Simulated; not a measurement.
Results of a calculation; reference values are marked as such.
The copper ion Cu27+, 2 electrons, occupied as [He] (the NIST ground configuration). Level of theory: Dirac Kohn-Sham, PBEsol, spin-unpolarised, spherical densities, point nucleus (a radial shooting solver on a logarithmic mesh with Libxc functionals).

Normalised radial functions P(r) = r R(r) (large component), r in bohr:

```
   r/bohr * 1s1/2 (the largest magnitude, 3.93, reaches the edge; | marks zero)
 0.003417 |             *
 0.003701 |              *
 0.003977 |               *
 0.004309 |                *
  0.00463 |                 *
 0.004976 |                  *
  0.00539 |                    *
 0.005793 |                     *
 0.006275 |                      *
 0.006744 |                        *
 0.007306 |                         *
 0.007851 |                           *
 0.008505 |                             *
  0.00914 |                              *
 0.009901 |                                *
  0.01064 |                                  *
  0.01153 |                                    *
  0.01239 |                                     *
  0.01331 |                                       *
  0.01442 |                                         *
   0.0155 |                                           *
  0.01679 |                                            *
  0.01804 |                                              *
  0.01954 |                                                *
    0.021 |                                                 *
  0.02275 |                                                  *
  0.02445 |                                                   *
  0.02649 |                                                     *
  0.02846 |                                                     *
  0.03059 |                                                      *
  0.03314 |                                                      *
  0.03561 |                                                      *
  0.03858 |                                                      *
  0.04146 |                                                     *
  0.04491 |                                                    *
  0.04826 |                                                  *
  0.05228 |                                                 *
  0.05618 |                                               *
  0.06086 |                                            *
  0.06541 |                                         *
  0.07085 |                                      *
  0.07614 |                                   *
  0.08183 |                                *
  0.08864 |                            *
  0.09526 |                         *
   0.1032 |                      *
   0.1109 |                  *
   0.1201 |               *
   0.1291 |            *
   0.1399 |          *
   0.1503 |        *
   0.1628 |     *
    0.175 |    *
   0.1895 |   *
   0.2037 |  *
```

1s1/2: eigenvalue -10882.5 eV, 0 radial nodes, <r> = 0.0517 bohr, 90 % of the charge inside 0.0922 bohr.

Cost: the calculation behind this took 0.02 s of wall time on one thread (processor not recorded).
